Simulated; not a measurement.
All-electron atom: Fr LXXIII in [Ne] 3s2 3p3 (the NIST ground configuration). Method: Dirac Kohn-Sham, exchange-only PBE, spin-unpolarised, spherical densities, finite nucleus; open shells fill j = l - 1/2 first; Fermi nuclear charge, rms radius 5.6951 fm; computed with a radial shooting solver on a logarithmic mesh with Libxc functionals.

Unscreened Slater integrals over Kohn-Sham orbitals (hartree). Large and small components are both included.

| integral | value |
|---|---|
| F0(3p3/2,3p3/2) | 5.8802 |
| F2(3p3/2,3p3/2) | 2.9043 |
| F0(3p3/2,3p1/2) | 6.1518 |
| G2(3p3/2,3p1/2) | 2.8783 |
| F0(3p3/2,3s1/2) | 5.9459 |
| G1(3p3/2,3s1/2) | 3.8163 |
| F0(3p3/2,2p3/2) | 7.7780 |
| F2(3p3/2,2p3/2) | 2.0828 |
| G0(3p3/2,2p3/2) | 0.84388 |
| G2(3p3/2,2p3/2) | 0.92655 |
| F0(3p1/2,3p1/2) | 6.4867 |
| F0(3p1/2,3s1/2) | 6.2303 |
| G1(3p1/2,3s1/2) | 3.7942 |
| F0(3p1/2,2p3/2) | 8.4245 |
| G2(3p1/2,2p3/2) | 0.93713 |
| F0(3s1/2,3s1/2) | 6.0300 |
| F0(3s1/2,2p3/2) | 7.8456 |
| G1(3s1/2,2p3/2) | 0.81796 |
| F0(2p3/2,2p3/2) | 15.480 |
| F2(2p3/2,2p3/2) | 7.3613 |

The run behind this took 0.06 s (wall time) on one thread (processor not recorded).
